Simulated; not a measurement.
Pm4+, configuration [Kr] 4d10 4f3 5p6 5d2 (not the ground configuration). Calculated with a radial shooting solver on a logarithmic mesh with Libxc functionals: Dirac Kohn-Sham, exchange-only LDA, spin-unpolarised, spherical densities, point nucleus; open shells fill j = l - 1/2 first.

Normalised radial functions P(r) = r R(r) (large component), r in bohr:

r          4f5/2   4f7/2
0.001681  0.0000  0.0000
0.002568  0.0000  0.0000
0.003924  0.0000  0.0000
0.005996  0.0000  0.0000
0.009236  0.0000  0.0000
0.01411   0.0001  0.0001
0.02157   0.0004  0.0004
0.03295   0.0019  0.0017
0.05076   0.0081  0.0076
0.07757   0.0305  0.0293
0.1185    0.1005  0.0976
0.1811    0.2747  0.2690
0.279     0.5995  0.5910
0.4263    0.9586  0.9503
0.6514    1.0858  1.0825
0.9954    0.8542  0.8572
1.533     0.4428  0.4482
2.343     0.1364  0.1398
3.58      0.0190  0.0198
5.471     0.0007  0.0008

4f5/2: eigenvalue -56.244 eV, 0 radial nodes, <r> = 0.849 bohr, 90 % of the charge inside 1.40 bohr. 4f7/2 (empty): eigenvalue -55.640 eV, 0 radial nodes, <r> = 0.855 bohr, 90 % of the charge inside 1.41 bohr.

Cost: the calculation behind this took 0.19 s of wall time on one thread (processor not recorded).
